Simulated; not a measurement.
Reaction (formal exchange of groups at the Si–N bond): `N[SiH2]N[SiH2]Cl` + `CC(C)CN` → `CC(C)[SiH2]Cl` + `NCN[SiH2]N`

Calculated with an electronic-structure code (gas phase, PBE0-D4/def2-TZVP geometries, no zero-point term in ΔE). CCSD(T)/CBS is the MP2 limit (def2-TZVPP, def2-QZVPP) plus CCSD(T) − MP2 in def2-TZVPP, frozen cores. One conformer a species, not always the lowest.

| species | CCSD(T)/CBS(def2) energy (Eh) |
| --- | --- |
| `N[SiH2]N[SiH2]Cl` | -1151.69720 |
| `CC(C)CN` | -213.54072 |
| `CC(C)[SiH2]Cl` | -868.49382 |
| `NCN[SiH2]N` | -496.70365 |

**Question.** Work out ΔE.

**Answer.** ΔE = (-868.49382) + (-496.70365) − (-1151.69720) − (-213.54072) = 0.04045 Eh = +1.10 eV.

Largest T1 diagnostic among the species: 0.010.

In def2-TZVPP, CCSD(T) changes the Hartree–Fock value by −0.06 eV (the triples alone add −0.01 eV) and MP2 changes it by −0.04 eV. From PBE to PBE0 (25 % exact exchange), in def2-TZVPP and without D4, ΔE moves by +0.06 eV.

Wall-clock times of runs on species here: CCSD(T)/def2-TZVPP single point (4 runs), 4.5 to 16 min each. They ran on 4 threads of various AMD EPYC and Arm Neoverse processors (where recorded). Some shared hosts; development build.
